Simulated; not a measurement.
Np IV, 90 electrons, occupied as [Rn] 5f2 6d2 (not the ground configuration).

Calculated with a radial shooting solver on a logarithmic mesh with Libxc functionals: scalar-relativistic Kohn-Sham, LDA (Slater exchange, Perdew-Wang correlation), spin-polarised, spherical densities, finite nucleus; open shells are filled with parallel spins first (spin-orbit coupling, left out, can overturn this in heavy ions); Fermi nuclear charge, rms radius 5.7436 fm.

Energy parts (Ry):
part                        energy
total                  -57464.5027
kinetic                 67772.7969
electron-nucleus      -145444.0912
Hartree                 21138.1023
exchange-correlation     -931.3107

Orbitals (lengths in bohr, moments of r in powers of bohr; r(max) is where P^2 peaks):
orbital,occ.,eigenvalue (Ry),<r>,r(max),<r^2>
1s down,1,-8744.187,0.01345,0.007980,0.0002543
1s up,1,-8744.186,0.01345,0.007980,0.0002543
2s up,1,-1644.147,0.05644,0.04755,0.003793
2s down,1,-1644.143,0.05644,0.04755,0.003793
2p up,3,-1362.861,0.05270,0.04072,0.003406
2p down,3,-1362.857,0.05270,0.04072,0.003406
3s up,1,-418.6084,0.1456,0.1347,0.02430
3s down,1,-418.5906,0.1456,0.1347,0.02429
3p up,3,-340.6942,0.1500,0.1376,0.02613
3p down,3,-340.6759,0.1500,0.1376,0.02613
3d up,5,-273.8534,0.1365,0.1125,0.02177
3d down,5,-273.8375,0.1365,0.1125,0.02177
4s up,1,-109.2513,0.3150,0.2996,0.1119
4s down,1,-109.2362,0.3150,0.2996,0.1119
4p up,3,-83.78685,0.3396,0.3206,0.1309
4p down,3,-83.77263,0.3396,0.3206,0.1309
4d up,5,-58.45602,0.3522,0.3235,0.1427
4d down,5,-58.44026,0.3521,0.3236,0.1426
4f up,7,-31.73812,0.3473,0.2800,0.1411
4f down,7,-31.71730,0.3472,0.2800,0.1410
5s up,1,-26.46133,0.6522,0.6202,0.4752
5s down,1,-26.39667,0.6516,0.6199,0.4745
5p up,3,-18.49661,0.7337,0.6894,0.6039
5p down,3,-18.41723,0.7330,0.6889,0.6026
5d up,5,-10.17998,0.8556,0.7773,0.8301
5d down,5,-10.08541,0.8543,0.7764,0.8276
6s up,1,-5.91589,1.400,1.299,2.182
6s down,1,-5.79504,1.398,1.297,2.178
6p up,3,-3.87089,1.687,1.533,3.182
6p down,3,-3.74682,1.686,1.532,3.182
5f up,2,-2.61844,1.250,0.9915,1.857
5f down,0,-2.50301,1.246,0.9886,1.848
6d up,2,-1.93286,2.340,2.049,6.172
6d down,0,-1.81610,2.367,2.052,6.336

The highest occupied level is 6d up at -26.298 eV. The configuration is held as typed, so some empty levels lie below it. Spin moment in Bohr magnetons: 4. The spin density at the nucleus is -26.66 e/bohr^3 (1s -0.16, 2s -1.80, 3s -4.33, 4s 3.65, 5s -19.90, 6s -4.12). Summed over all electrons, <r^2> = 57.23 bohr^2, which gives a Langevin (diamagnetic) susceptibility term of -45.3 x 10^-6 cm^3/mol. The density falls to 0.001 e/bohr^3 at r = 3.89 bohr.

The run behind this took 0.31 s (wall time) on one thread (processor not recorded).
